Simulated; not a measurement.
## Energy profile

The step: CH₅FSi ([CH3][SiH2][F]) + H₂S → CH₆SSi ([CH3][SiH2][SH]) + HF; bonds formed: Si1–S7, F2–H6; bonds broken: Si1–F2, H6–S7 (atoms numbered as in the saddle structure below).

```json
{"atom": "Si1", "x (Å)": "-0.4047", "y (Å)": "0.1200", "z (Å)": "-0.4536"}
{"atom": "F2", "x (Å)": "1.4845", "y (Å)": "0.3742", "z (Å)": "-0.7286"}
{"atom": "H3", "x (Å)": "-0.4907", "y (Å)": "0.2390", "z (Å)": "-1.9317"}
{"atom": "H4", "x (Å)": "-1.8026", "y (Å)": "0.5087", "z (Å)": "-0.0672"}
{"atom": "C5", "x (Å)": "-0.1637", "y (Å)": "-1.5555", "z (Å)": "0.3167"}
{"atom": "H6", "x (Å)": "1.4031", "y (Å)": "1.2725", "z (Å)": "0.1345"}
{"atom": "S7", "x (Å)": "0.3630", "y (Å)": "1.8799", "z (Å)": "1.0662"}
{"atom": "H8", "x (Å)": "-0.0817", "y (Å)": "-1.4680", "z (Å)": "1.4034"}
{"atom": "H9", "x (Å)": "-1.0420", "y (Å)": "-2.1718", "z (Å)": "0.1066"}
{"atom": "H10", "x (Å)": "0.7297", "y (Å)": "-2.0531", "z (Å)": "-0.0591"}
{"atom": "H11", "x (Å)": "0.0052", "y (Å)": "2.8543", "z (Å)": "0.2129"}
```

Electronic energies by CCSD(T) at an estimated basis limit (MP2 extrapolated from triple and quadruple zeta, plus CCSD(T) − MP2 in triple zeta), on PBE0-D4/def2-TZVP structures; CH₇FSSi, singlet; no counterpoise correction. Computed with an electronic-structure code (basis: def2-TZVPP and def2-QZVPP); correlated methods freeze the cores. Extrapolation: Hartree–Fock as exp(−7.88 √X), correlation as X^−2.97.

Q: Give the profile in kcal/mol, counted from the separated reactants. (An estimate is asked for; the value comes from the calculation.)

A: By the calculation:
```json
{"point": "separated: CH₅FSi (linked as [CH3][SiH2][F]; Si1, F2, H3, H4, C5, H8, H9, H10; singlet) + H₂S (H6, S7, H11; singlet)", "kcal/mol": "0.00"}
{"point": "start structure", "kcal/mol": "-2.48"}
{"point": "saddle", "kcal/mol": "44.78"}
{"point": "end structure", "kcal/mol": "12.40"}
{"point": "separated: CH₆SSi (linked as [CH3][SiH2][SH]; Si1, H3, H4, C5, S7, H8, H9, H10, H11; singlet) + HF (F2, H6; singlet)", "kcal/mol": "18.13"}
```

T1 diagnostic: at most 0.013.

For scale, one of the runs: CCSD(T)/def2-TZVPP, 244 basis functions, launched by `dft run in.yaml --threads 4 --pin off --events-out ev --progress --plain --max-ram 9574MiB`. Time: 81 s of wall clock on 4 CPU threads of an Arm Neoverse V2; the host was shared. Peak host memory: 4.7 GiB.
